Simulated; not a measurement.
Born–Oppenheimer molecular dynamics of CH8ClNSi (12 atoms, charge 0, multiplicity 1). It starts at the highest image of a converged band, a first-order saddle point between two minima.

Method: RKS PBE/def2-SVP.

- ensemble: NVE (velocity Verlet)
- time step: 0.5 fs
- steps asked: 200
- starting velocities drawn for: 300 K
- seed: 7655

Frames 0.5 fs apart, positions in Å, forces in eV/Å.

Velocities at 80.0 fs (Å/ps):

```
Si -2.68 -0.91 -2.85
N -3.64 -1.51 -5.23
C -3.76 -3.37 -0.34
H -14.39 3.60 -4.04
H -0.30 6.41 4.93
H 14.87 -4.21 14.01
H -11.88 10.96 4.46
Cl 5.63 1.19 3.92
H -14.52 9.03 -9.31
H -8.12 28.39 13.87
H 1.65 -16.26 1.84
H 4.76 6.50 -7.68
```

```xyz
12
Properties=species:S:1:pos:R:3:forces:R:3 time_fs=80.0 energy_less_start_eV=0.080 T=239
Si -1.119 0.875 0.595 -0.45 0.24 -0.63
N -0.110 -0.561 0.163 0.27 0.79 0.23
C 0.724 -0.539 -1.052 -0.78 -0.73 -0.23
H -2.486 0.766 -0.058 0.18 -0.04 0.05
H -0.380 2.037 0.059 0.03 0.24 -0.16
H -1.249 0.914 2.051 -0.15 -0.09 0.58
H 0.734 -0.242 1.098 0.56 0.02 -0.11
Cl 1.818 0.610 1.766 0.23 0.05 0.37
H -0.499 -1.455 0.402 -0.50 -1.01 0.01
H 1.516 0.194 -0.898 0.37 0.56 0.10
H 0.095 -0.278 -1.943 0.48 -0.28 0.09
H 1.229 -1.530 -1.145 -0.24 0.24 -0.28
12
Properties=species:S:1:pos:R:3:forces:R:3 time_fs=80.5 energy_less_start_eV=0.068 T=248
Si -1.121 0.875 0.593 -0.50 0.28 -0.52
N -0.112 -0.562 0.160 0.26 0.87 0.27
C 0.722 -0.541 -1.052 -0.47 -0.40 -0.12
H -2.492 0.768 -0.060 0.25 -0.04 0.09
H -0.380 2.040 0.061 0.01 0.21 -0.15
H -1.242 0.912 2.058 -0.15 -0.10 0.42
H 0.729 -0.236 1.100 0.60 0.00 -0.11
Cl 1.821 0.610 1.768 0.17 0.03 0.33
H -0.507 -1.452 0.397 -0.52 -1.09 0.04
H 1.512 0.209 -0.891 0.13 0.28 0.01
H 0.097 -0.287 -1.942 0.41 -0.23 -0.01
H 1.231 -1.526 -1.149 -0.19 0.19 -0.25
12
Properties=species:S:1:pos:R:3:forces:R:3 time_fs=81.0 energy_less_start_eV=0.059 T=255
Si -1.122 0.874 0.592 -0.54 0.33 -0.39
N -0.114 -0.563 0.158 0.20 0.82 0.34
C 0.720 -0.542 -1.053 -0.15 -0.05 0.01
H -2.499 0.770 -0.062 0.31 -0.04 0.13
H -0.380 2.044 0.063 -0.02 0.16 -0.14
H -1.235 0.910 2.067 -0.15 -0.10 0.23
H 0.725 -0.231 1.101 0.64 -0.03 -0.11
Cl 1.823 0.611 1.770 0.12 0.01 0.30
H -0.516 -1.451 0.393 -0.48 -1.04 0.03
H 1.509 0.224 -0.884 -0.11 -0.02 -0.09
H 0.099 -0.296 -1.941 0.31 -0.16 -0.12
H 1.232 -1.523 -1.154 -0.13 0.11 -0.20
12
Properties=species:S:1:pos:R:3:forces:R:3 time_fs=81.5 energy_less_start_eV=0.055 T=258
Si -1.124 0.874 0.590 -0.56 0.39 -0.25
N -0.115 -0.563 0.155 0.08 0.65 0.44
C 0.718 -0.544 -1.053 0.14 0.29 0.15
H -2.505 0.771 -0.064 0.36 -0.03 0.16
H -0.381 2.049 0.065 -0.05 0.11 -0.12
H -1.228 0.907 2.076 -0.15 -0.11 0.05
H 0.723 -0.225 1.103 0.66 -0.05 -0.10
Cl 1.826 0.612 1.772 0.08 -0.02 0.27
H -0.527 -1.453 0.388 -0.39 -0.86 0.00
H 1.505 0.240 -0.877 -0.32 -0.30 -0.18
H 0.102 -0.305 -1.940 0.21 -0.09 -0.25
H 1.234 -1.518 -1.159 -0.06 0.03 -0.16
12
Properties=species:S:1:pos:R:3:forces:R:3 time_fs=82.0 energy_less_start_eV=0.058 T=256
Si -1.125 0.874 0.589 -0.57 0.44 -0.11
N -0.117 -0.563 0.153 -0.07 0.38 0.55
C 0.716 -0.546 -1.053 0.39 0.60 0.27
H -2.509 0.773 -0.065 0.40 -0.03 0.18
H -0.381 2.053 0.066 -0.08 0.06 -0.10
H -1.222 0.904 2.086 -0.15 -0.11 -0.14
H 0.722 -0.220 1.104 0.68 -0.07 -0.09
Cl 1.829 0.612 1.774 0.04 -0.03 0.24
H -0.538 -1.456 0.384 -0.26 -0.60 -0.05
H 1.501 0.254 -0.871 -0.49 -0.55 -0.26
H 0.106 -0.315 -1.940 0.10 -0.03 -0.37
H 1.235 -1.514 -1.165 0.02 -0.06 -0.11
12
Properties=species:S:1:pos:R:3:forces:R:3 time_fs=82.5 energy_less_start_eV=0.066 T=250
Si -1.127 0.873 0.587 -0.56 0.48 0.02
N -0.119 -0.564 0.150 -0.24 0.07 0.66
C 0.714 -0.548 -1.053 0.59 0.86 0.37
H -2.513 0.774 -0.065 0.42 -0.03 0.20
H -0.381 2.058 0.067 -0.12 0.00 -0.09
H -1.216 0.901 2.095 -0.16 -0.11 -0.31
H 0.723 -0.215 1.105 0.69 -0.08 -0.08
Cl 1.832 0.613 1.776 0.00 -0.05 0.20
H -0.550 -1.462 0.379 -0.10 -0.29 -0.11
H 1.495 0.268 -0.865 -0.61 -0.75 -0.34
H 0.110 -0.325 -1.941 0.00 0.04 -0.47
H 1.236 -1.510 -1.170 0.09 -0.14 -0.06
12
Properties=species:S:1:pos:R:3:forces:R:3 time_fs=83.0 energy_less_start_eV=0.078 T=241
Si -1.128 0.873 0.586 -0.53 0.52 0.15
N -0.120 -0.564 0.148 -0.41 -0.25 0.76
C 0.712 -0.549 -1.053 0.72 1.06 0.43
H -2.516 0.775 -0.065 0.43 -0.03 0.20
H -0.382 2.063 0.068 -0.15 -0.05 -0.07
H -1.211 0.898 2.103 -0.16 -0.11 -0.46
H 0.725 -0.210 1.106 0.69 -0.10 -0.06
Cl 1.835 0.613 1.778 -0.03 -0.07 0.17
H -0.562 -1.468 0.374 0.06 0.03 -0.17
H 1.488 0.280 -0.860 -0.68 -0.90 -0.40
H 0.113 -0.334 -1.943 -0.09 0.10 -0.55
H 1.238 -1.506 -1.177 0.15 -0.21 -0.01
12
Properties=species:S:1:pos:R:3:forces:R:3 time_fs=83.5 energy_less_start_eV=0.090 T=231
Si -1.130 0.873 0.584 -0.49 0.55 0.26
N -0.122 -0.564 0.146 -0.57 -0.55 0.84
C 0.711 -0.551 -1.053 0.78 1.20 0.43
H -2.518 0.777 -0.065 0.42 -0.03 0.21
H -0.383 2.068 0.068 -0.17 -0.09 -0.05
H -1.206 0.894 2.110 -0.17 -0.10 -0.58
H 0.730 -0.205 1.107 0.69 -0.11 -0.04
Cl 1.838 0.614 1.780 -0.06 -0.09 0.15
H -0.574 -1.474 0.369 0.22 0.32 -0.22
H 1.480 0.289 -0.856 -0.70 -0.99 -0.45
H 0.117 -0.343 -1.946 -0.15 0.14 -0.59
H 1.240 -1.503 -1.183 0.20 -0.26 0.05
12
Properties=species:S:1:pos:R:3:forces:R:3 time_fs=84.0 energy_less_start_eV=0.099 T=224
Si -1.132 0.873 0.583 -0.43 0.57 0.36
N -0.124 -0.564 0.144 -0.70 -0.79 0.90
C 0.709 -0.552 -1.053 0.78 1.26 0.39
H -2.518 0.778 -0.064 0.39 -0.03 0.20
H -0.385 2.072 0.069 -0.19 -0.14 -0.03
H -1.201 0.890 2.116 -0.18 -0.09 -0.69
H 0.736 -0.201 1.108 0.68 -0.12 -0.02
Cl 1.841 0.615 1.782 -0.09 -0.10 0.12
H -0.585 -1.479 0.363 0.35 0.56 -0.26
H 1.469 0.296 -0.853 -0.67 -1.03 -0.49
H 0.120 -0.352 -1.951 -0.18 0.18 -0.58
H 1.242 -1.500 -1.188 0.24 -0.28 0.10
12
Properties=species:S:1:pos:R:3:forces:R:3 time_fs=84.5 energy_less_start_eV=0.103 T=222
Si -1.133 0.872 0.581 -0.36 0.58 0.45
N -0.126 -0.565 0.142 -0.80 -0.97 0.93
C 0.708 -0.552 -1.053 0.72 1.26 0.28
H -2.518 0.779 -0.063 0.35 -0.03 0.18
H -0.387 2.076 0.069 -0.21 -0.17 -0.02
H -1.197 0.886 2.120 -0.18 -0.09 -0.76
H 0.743 -0.197 1.108 0.66 -0.12 0.01
Cl 1.843 0.615 1.784 -0.10 -0.12 0.09
H -0.595 -1.482 0.357 0.45 0.74 -0.27
H 1.457 0.301 -0.851 -0.59 -1.01 -0.51
H 0.123 -0.361 -1.957 -0.19 0.20 -0.53
H 1.245 -1.498 -1.194 0.25 -0.27 0.16
12
Properties=species:S:1:pos:R:3:forces:R:3 time_fs=85.0 energy_less_start_eV=0.099 T=225
Si -1.135 0.872 0.580 -0.27 0.57 0.52
N -0.129 -0.566 0.141 -0.86 -1.07 0.93
C 0.706 -0.553 -1.053 0.60 1.17 0.13
H -2.517 0.780 -0.061 0.30 -0.03 0.16
H -0.389 2.080 0.070 -0.22 -0.20 -0.01
H -1.193 0.881 2.123 -0.19 -0.08 -0.81
H 0.752 -0.193 1.109 0.63 -0.12 0.03
Cl 1.846 0.616 1.786 -0.12 -0.13 0.07
H -0.605 -1.484 0.350 0.52 0.84 -0.27
H 1.444 0.303 -0.850 -0.46 -0.93 -0.52
H 0.126 -0.369 -1.964 -0.17 0.21 -0.44
H 1.248 -1.496 -1.199 0.25 -0.23 0.22
12
Properties=species:S:1:pos:R:3:forces:R:3 time_fs=85.5 energy_less_start_eV=0.088 T=233
Si -1.137 0.872 0.578 -0.18 0.56 0.57
N -0.131 -0.566 0.139 -0.88 -1.09 0.90
C 0.705 -0.553 -1.052 0.43 1.01 -0.07
H -2.515 0.781 -0.059 0.23 -0.03 0.13
H -0.392 2.083 0.070 -0.23 -0.22 0.00
H -1.190 0.877 2.123 -0.20 -0.06 -0.83
H 0.762 -0.189 1.110 0.60 -0.12 0.07
Cl 1.849 0.616 1.788 -0.13 -0.14 0.05
H -0.613 -1.485 0.342 0.54 0.86 -0.26
H 1.430 0.303 -0.851 -0.29 -0.79 -0.51
H 0.127 -0.377 -1.972 -0.13 0.20 -0.31
H 1.252 -1.496 -1.204 0.22 -0.18 0.27
```

Of the whole run (100 fs, mean temperature of the second half 208 K): The conserved energy stayed within 0.14 meV per atom of its start (net change 0.14 meV per atom), so the integration is sound. A run of 0.1 ps of so small a system gives no equilibrium averages. The orbitals stay closed-shell, which can raise the energy where a bond breaks towards radicals; this wasn't checked here.

Run time: 10 min on 2 threads of Arm Neoverse N1, on a shared host, peak memory 0.15 GiB.
